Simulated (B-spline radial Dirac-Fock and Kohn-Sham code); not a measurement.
## X-ray scattering factor of Cf⁹⁷⁺

System: Cf⁹⁷⁺ in the configuration 1s1.

Input of the calculation (task.json; shells as n, l, electrons):

```json
{"items": [{
  "Z": 98,
  "q": 97,
  "cfg": [[1, 0, 1]],
  "A": 251,
  "rrms": 5.8435,
  "do": ["scatter"],
  "s": [0.0, 0.05, 0.1, 0.15, 0.2, 0.25, 0.3, 0.35, 0.4, 0.45, 0.5, 0.6, 0.7, 0.8, 0.9, 1.0, 1.1, 1.2, 1.4, 1.6, 1.8, 2.0, 2.5, 3.0, 3.5, 4.0, 5.0, 6.0],
  "pz": [0, 0.1, 0.2, 0.3, 0.4, 0.5, 0.6, 0.8, 1.0, 1.2, 1.4, 1.6, 1.8, 2.0, 2.5, 3.0, 4.0, 5.0, 7.0, 10.0, 15.0, 20.0, 30.0, 40.0, 60.0, 100.0],
  "hv_scatter": [1000, 2000, 5000, 30000, 50000, 100000, 200000, 500000]
}]}
```

Command: `python xray_run.py task.json out`

The computed values come from an atomic code on a B-spline grid: Dirac-Fock orbitals of the configuration average with a finite nucleus. f₀ is the Fourier transform of the spherical electron density, S the Waller-Hartree incoherent function, and s = sin θ/λ.

| s (Å⁻¹) | f₀ | S |
| --- | --- | --- |
| 0 | 1.000 | 0.000 |
| 0.05 | 1.000 | 0.000 |
| 0.1 | 1.000 | 0.000 |
| 0.15 | 1.000 | 0.000 |
| 0.2 | 1.000 | 0.000 |
| 0.25 | 1.000 | 0.000 |
| 0.3 | 1.000 | 0.000 |
| 0.35 | 1.000 | 0.000 |
| 0.4 | 1.000 | 0.001 |
| 0.45 | 1.000 | 0.001 |
| 0.5 | 1.000 | 0.001 |
| 0.6 | 0.999 | 0.001 |
| 0.7 | 0.999 | 0.002 |
| 0.8 | 0.999 | 0.002 |
| 0.9 | 0.999 | 0.003 |
| 1 | 0.998 | 0.003 |
| 1.1 | 0.998 | 0.004 |
| 1.2 | 0.998 | 0.005 |
| 1.4 | 0.997 | 0.006 |
| 1.6 | 0.996 | 0.008 |
| 1.8 | 0.995 | 0.010 |
| 2 | 0.994 | 0.012 |
| 2.5 | 0.990 | 0.019 |
| 3 | 0.986 | 0.028 |
| 3.5 | 0.981 | 0.038 |
| 4 | 0.975 | 0.049 |
| 5 | 0.962 | 0.075 |
| 6 | 0.946 | 0.105 |

f₀ starts at the number of electrons, 1. The sum of ⟨r²⟩ over the electrons is 0.0002132 bohr².
